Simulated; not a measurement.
```yaml
crystal:
  periodic: [false, false, false]
  atoms:
    - {symbol: C, position_ang: [2.372391, -0.023192, 5.347272]}
    - {symbol: C, position_ang: [1.868350, -0.017854, 8.004277]}
    - {symbol: C, position_ang: [3.797527, 0.037089, 9.779655]}
    - {symbol: C, position_ang: [6.366801, 0.092217, 9.022080]}
    - {symbol: C, position_ang: [6.923934, 0.093772, 6.462496]}
    - {symbol: C, position_ang: [5.002770, 0.038672, 4.566934]}
    - {symbol: C, position_ang: [5.835279, 0.035388, 1.985251]}
    - {symbol: C, position_ang: [-4.762044, 1.785608, -0.060133]}
    - {symbol: C, position_ang: [-7.418406, 1.276497, -0.148856]}
    - {symbol: C, position_ang: [-9.196718, 3.202553, -0.136095]}
    - {symbol: C, position_ang: [-8.446943, 5.773403, -0.036054]}
    - {symbol: C, position_ang: [-5.889271, 6.334346, 0.044121]}
    - {symbol: C, position_ang: [-3.993876, 4.414547, 0.031343]}
    - {symbol: C, position_ang: [-1.415540, 5.237867, 0.100180]}
    - {symbol: C, position_ang: [0.552874, -1.822629, -5.334702]}
    - {symbol: C, position_ang: [0.588142, -1.322844, -7.991100]}
    - {symbol: C, position_ang: [0.475868, -3.251588, -9.765631]}
    - {symbol: C, position_ang: [0.318586, -5.814047, -9.004938]}
    - {symbol: C, position_ang: [0.278620, -6.363317, -6.442904]}
    - {symbol: C, position_ang: [0.396665, -4.443448, -4.552974]}
    - {symbol: C, position_ang: [0.341562, -5.270745, -1.967949]}
    - {symbol: Ir, position_ang: [0.617203, -0.017569, 0.004590]}
    - {symbol: N, position_ang: [4.376822, 0.002381, -0.018229]}
    - {symbol: N, position_ang: [0.601119, 3.801990, 0.074678]}
    - {symbol: N, position_ang: [0.472699, -3.821588, 0.027063]}
    - {symbol: O, position_ang: [0.411224, -0.100993, 3.844732]}
    - {symbol: O, position_ang: [-3.247656, -0.155890, -0.058312]}
    - {symbol: O, position_ang: [0.682994, 0.143616, -3.836232]}
    - {symbol: H, position_ang: [-0.130661, -0.057814, 8.569757]}
    - {symbol: H, position_ang: [3.318282, 0.039146, 11.805320]}
    - {symbol: H, position_ang: [7.886713, 0.133370, 10.437992]}
    - {symbol: H, position_ang: [8.908922, 0.136583, 5.831798]}
    - {symbol: H, position_ang: [7.903692, 0.061674, 1.674859]}
    - {symbol: H, position_ang: [5.283824, -0.004537, -1.739009]}
    - {symbol: H, position_ang: [-7.980056, -0.722473, -0.223623]}
    - {symbol: H, position_ang: [-11.221248, 2.721280, -0.203682]}
    - {symbol: H, position_ang: [-9.867228, 7.289868, -0.024913]}
    - {symbol: H, position_ang: [-5.262467, 8.319945, 0.118126]}
    - {symbol: H, position_ang: [-1.118555, 7.307658, 0.175671]}
    - {symbol: H, position_ang: [2.288211, 4.758509, 0.134367]}
    - {symbol: H, position_ang: [0.698867, 0.672209, -8.562042]}
    - {symbol: H, position_ang: [0.503013, -2.775190, -11.791871]}
    - {symbol: H, position_ang: [0.222869, -7.334522, -10.417530]}
    - {symbol: H, position_ang: [0.149012, -8.342868, -5.806857]}
    - {symbol: H, position_ang: [0.170900, -7.334007, -1.666175]}
    - {symbol: H, position_ang: [0.334934, -4.713093, 1.747286]}
basis:
  gaussian: {orbitals: def2-mTZVPP, fitting: {mean_field: def2-universal-jkfit}}
hamiltonian: {xc: {name: B3LYP}}
scf: {omitted_lower_state_checks: [starts]}
```

```sh
$ dft run in.yaml --threads 4 --pin off --events-out ev --progress --plain --max-ram 66560MiB --backend cuda --devices 0, --max-vram 37GiB
```

It prints (some lines left out):

```
Functional definition: B3LYP
  name "B3LYP"
  cite "Stephens, Devlin, Chabalowski & Frisch, J. Phys. Chem. 98, 11623 (1994) doi:10.1021/j100096a001"
  cite "Becke, Phys. Rev. A 38, 3098 (1988) doi:10.1103/PhysRevA.38.3098"
  cite "Lee, Yang & Parr, Phys. Rev. B 37, 785 (1988) doi:10.1103/PhysRevB.37.785"
  cite "Vosko, Wilk & Nusair, Can. J. Phys. 58, 1200 (1980) doi:10.1139/p80-159"
  parameter a0 = 0.2
  parameter ax = 0.72
  parameter ac = 0.81
  exchange = (1 - a0 - ax)*slater_x + ax*b88_x + a0*exact_x
  correlation = (1 - ac)*vwn_rpa_c + ac*lyp_c
these checks for a lower state are left out or cut short: starts
2588 factors; integrals over basis functions are off by at most 8.8e-1 eV
mean field evaluation 1: about -35045.0992 eV, gradient 2.6e2 eV
mean field evaluation 2: about -28884.9806 eV, gradient 6.3e2 eV
mean field evaluation 4: about -31456.8067 eV, gradient 4.6e2 eV
mean field evaluation 8: about -35297.1851 eV, gradient 3.3e1 eV
mean field evaluation 16: about -35304.2225 eV, gradient 9.1e0 eV
mean field evaluation 32: about -35305.0421 eV, gradient 1.7e-2 eV
mean field -35305.04216455 eV, -1297.4363689300 hartree, gradient 2.8e-6 eV, S^2 0.000000; 0 other end points of the search recorded, 0 dependent functions left out
reference -35305.04330283 eV, -1297.4364107613 hartree; 103, 103 occupied and 566, 566 virtual orbitals, 2588 factors
Total energy: -35305.04330283 eV, -1297.4364107613 hartree
Checks for a lower state left out: starts
```

Question: Something in this input is off. What?

Answer: The coordinates are in bohr but typed as ångström. Self-consistency was reached. The result belongs to that input, not to the species as meant. The restricted singlet is unstable towards broken spin symmetry in Hartree–Fock (as tested in another run); at RKS B3LYP/def2-mTZVPP this wasn't settled.

Cost: the calculation behind this (46 atoms in its input) took 25 s (wall time) on one NVIDIA H100 GPU, with 4 threads of AMD EPYC 7R13. The host and GPU were shared with other jobs. The program was a development build.
